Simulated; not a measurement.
Basis-set series for C$_{6}$H$_{6}$O$_{4}$RuS (`C[S+](C)[Ru-5]([C]#[O+])([C]#[O+])([C]#[O+])[C]#[O+]`). Charge 0, multiplicity 1. Ru: def2 effective core potential. The geometry is a stationary point of PBE0-D4/def2-TZVP. It is one conformer, not always the lowest.

```csv
atom,x (Å),y (Å),z (Å)
C1,-0.755,-1.876,-1.087
S2,-0.976,-0.764,0.307
C3,-2.243,0.309,-0.383
Ru4,1.068,0.514,0.660
C5,2.735,-0.357,0.382
O6,3.781,-0.798,0.239
C7,1.069,-0.073,2.501
O8,1.061,-0.423,3.582
C9,1.040,1.081,-1.174
O10,0.984,1.393,-2.268
C11,0.914,2.320,1.237
O12,0.918,3.410,1.583
H13,0.025,-2.583,-0.807
H14,-0.442,-1.330,-1.977
H15,-1.686,-2.413,-1.280
H16,-1.889,0.796,-1.292
H17,-2.460,1.065,0.369
H18,-3.143,-0.273,-0.591
```

| functional | basis | functions | energy (Eh) | HOMO (eV) | LUMO (eV) |
| --- | --- | --- | --- | --- | --- |
| PBE0-D4 | def2-TZVPP | 492 | -1025.88134 | -6.23 | -1.30 |
| PBE0-D4 | def2-QZVPP | 908 | -1025.92554 | -6.26 | -1.34 |
| ωB97M-V | def2-TZVPP | 492 | -1026.34129 | -8.25 | 0.81 |
| ωB97M-V | def2-QZVPP | 908 | -1026.38332 | -8.28 | 0.66 |

Task: Give the rows for def2-SVP. (Estimate.)

Result: Computed: 
| functional | basis | functions | energy (Eh) | HOMO (eV) | LUMO (eV) |
| --- | --- | --- | --- | --- | --- |
| PBE0-D4 | def2-SVP | 219 | -1025.09633 | -6.12 | -1.18 |
| ωB97M-V | def2-SVP | 219 | -1025.53752 | -8.11 | 0.99 |

Positive LUMOs are unbound and depend on the basis.

Wall times of runs on this molecule (18 atoms): PBE0-D4/def2-TZVPP single point, 8 s; B97M-V/def2-TZVPP single point, 12 s; wB97M-V/def2-QZVPP single point, 17 s; wB97M-V/def2-SVP single point, 17 s; PBE0-D4/def2-SVP single point, 41 s; PBE0-D4/def2-TZVP relaxation, 73 s. They ran on one NVIDIA H100 GPU, with 4 threads (processor not recorded). Some GPUs were shared, so the times are rough. The program was a development build.
